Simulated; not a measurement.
Species: SnH$_{2}$, charge 0, singlet. The singlet is the ground state, as in the other heavy analogues of methylene. SnH2 (SMILES [SnH2]).
B3LYP-D3(BJ)/def2-TZVP minimum from the program:
```
Sn
H 1 1.7807
H 1 1.7807 2 90.56
```
Charge 0, spin multiplicity 1.

Total energies in def2-TZVPP, 6 correlated electrons, 9 frozen orbitals. Open shells are spin-unrestricted; no spin-orbit coupling. Correlated methods leave the cores frozen (noble-gas shells, and filled d and f shells in the p block). Past Kr the def2 sets carry scalar-relativistic core potentials. Spin-orbit terms, left out, reach several kcal/mol for Br and I, and more for heavier atoms. The restricted determinant of H2Sn ([SnH2], singlet) is unstable towards broken spin symmetry in at least one set run.

```csv
method,program,energy (Eh),minus CCSDTQ (mEh)
HF,unnamed code,-214.47561,121.60
MP2,unnamed code,-214.56959,27.63
CCSD,unnamed code,-214.59374,3.48
CCSD(T),unnamed code,-214.59650,0.72
CCSDT(Q),unnamed code,-214.59719,0.02
CCSDTQ,unnamed code,-214.59722,0.00
```

Rough core times of the program's runs on a shared machine: CCSD(T) under 20 s, CCSDT(Q) under 20 s, CCSDTQ 4 min.
